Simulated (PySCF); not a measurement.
# Simulated characterisation data

[PySCF: PBE0/pcSseg-1 with gauge-including orbitals; geometry: GFN2-xTB; a single conformation; no solvent model; equivalent nuclei averaged; relativity neglected]

δ = σ(ref) − σ, references computed at the same level: 1H (σref 31.72) and 13C (σref 186.93) vs TMS. Splittings of carbon signals by F and P are missing where no couplings were computed. Where no couplings were computed, multiplicities follow the n + 1 count of equivalent neighbours, and m marks all less simple cases (inequivalent or close neighbours, rings, F or P nearby). Shifts are as computed. Against solution values, carbons near 30 ppm lie about +3 ppm off and those near 130 ppm about +5 ppm. Of 1211 compounds with measured shifts, 218 miss one by over three times the rms of a fit or turn the order of signals round; such compounds aren't used in these exercises.

**1.** `F[C@@H]1C=CCC=C1C(F)(F)F`, C7H6F4. 1H NMR (600 MHz, computed): δ 7.07 (m, 1H), 6.49 (m, 1H), 6.38 (m, 1H), 6.01 (m, 1H), 3.14 (m, 1H), 2.98 (m, 1H). 13C{1H} NMR (computed): δ 142.3 (CH), 135.9 (CH), 135.1 (C), 132.6 (CH), 132.6 (C), 81.0 (CH), 31.8 (CH2).

**2.** `CC(C)C(C)(C)C#N`, C7H13N. 1H NMR (600 MHz, computed): δ 1.36 (s, 6H), 1.31 (m, 1H), 1.20 (m, 6H). 13C{1H} NMR (computed): δ 128.7 (C), 41.5 (CH), 35.1 (C), 29.3 (CH3), 21.1 (CH3).

**3.** `C=C[SiH2]OC(=C)C#CCCF`, C8H11FOSi. 1H NMR (600 MHz, computed): δ 6.60 (m, 1H), 6.45 (m, 1H), 6.28 (m, 1H), 5.23 (d, 2H), 5.18 (m, 1H), 5.08 (m, 1H), 4.91 (m, 2H), 2.69 (m, 2H). 13C{1H} NMR (computed): δ 146.5, 144.4, 144.2, 108.7, 98.7, 85.2, 84.8, 25.1.

**4.** `C=C/C(=C/C(=C)F)C(F)(F)F`, C7H6F4. 1H NMR (600 MHz, computed): δ 6.40 (m, 1H), 6.27 (m, 1H), 6.17 (m, 1H), 5.90 (m, 1H), 5.45 (m, 1H), 5.00 (m, 1H). 13C{1H} NMR (computed): δ 171.4 (C), 140.9 (C), 139.4 (CH), 134.7 (CH), 132.1 (C), 131.0 (CH2), 109.2 (CH2).

Cost: 4 timed runs behind this (PBE0/pcSseg-1 NMR shielding; inputs of 17 to 22 atoms) took 27 s to 2.2 min of wall time each, on one thread of Arm Neoverse V2 (where recorded). Some hosts were shared, so the times are rough.
